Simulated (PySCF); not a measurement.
Geometry:
```tsv
atom	x (Å)	y (Å)	z (Å)
C1	3.569	-0.251	0.292
N2	2.539	-0.572	0.945
Si3	1.003	0.288	0.891
C4	-0.301	-0.924	0.280
C5	-1.754	-0.534	0.559
C6	-2.180	0.774	-0.092
H7	4.495	-0.854	0.366
H8	3.637	0.628	-0.387
H9	0.687	0.722	2.286
H10	1.107	1.509	0.018
H11	-0.143	-1.079	-0.803
H12	-0.061	-1.888	0.760
H13	-2.418	-1.345	0.213
H14	-1.909	-0.468	1.649
H15	-1.595	1.629	0.284
H16	-3.241	0.993	0.104
H17	-2.042	0.740	-1.185
```

Geometry: PBE0-D3(BJ)/def2-SVP; GIAO shifts from PySCF, gas phase, non-relativistic, averaged over equivalent atoms.

At PBE/pcSseg-1 (164 basis functions, 39 s wall time on 1 thread of an Arm Neoverse N1, shared host):
```tsv
atoms	δ (ppm)
C1	173.2
C5	23.8
C6	18.5
C4	16.9
N2	425.9
Si3	-11.9
H8	8.81
H7	8.56
H9/H10	4.99
H13/H14	1.74
H11/H12	1.09
H15/H16/H17	0.97
```

Referencing at the same level of theory: 13C (σref 180.03) and 29Si (σref 334.61) and 1H (σref 31.20) against TMS; 15N (σref 265.06) vs NH3.

Q: Estimate the result of repeating the calculation with PBE0/pcSseg-1.

A: 
| atoms | δ at PBE0/pcSseg-1 | change |
| --- | --- | --- |
| C1 | 175.0 | +1.8 |
| C5 | 21.5 | -2.3 |
| C6 | 17.8 | -0.7 |
| C4 | 15.0 | -1.9 |
| N2 | 428.8 | +2.9 |
| Si3 | -10.9 | +1.0 |
| H8 | 8.59 | -0.22 |
| H7 | 8.50 | -0.06 |
| H9/H10 | 4.85 | -0.14 |
| H13/H14 | 1.63 | -0.11 |
| H11/H12 | 0.98 | -0.11 |
| H15/H16/H17 | 0.94 | -0.03 |

References, each an isolated molecule treated in the same way: 13C (σ = 184.41 ppm) and 29Si (σ = 351.99 ppm) and 1H (σ = 31.27 ppm) against TMS; NH3 for 15N (σ = 265.67 ppm).

The largest change is at N2 (imine nitrogen). Cost: 164 basis functions, 30 s wall time on 1 thread of an Arm Neoverse N1, shared host. The order of the carbon signals is the same at both levels.

Experimental scales use liquid or dissolved standards, which lie at an offset from isolated NH3 (liquid NH3: subtract about 20 ppm). Unscaled 15N shifts of sp2 nitrogen come out 20 to 40 ppm too high even then.
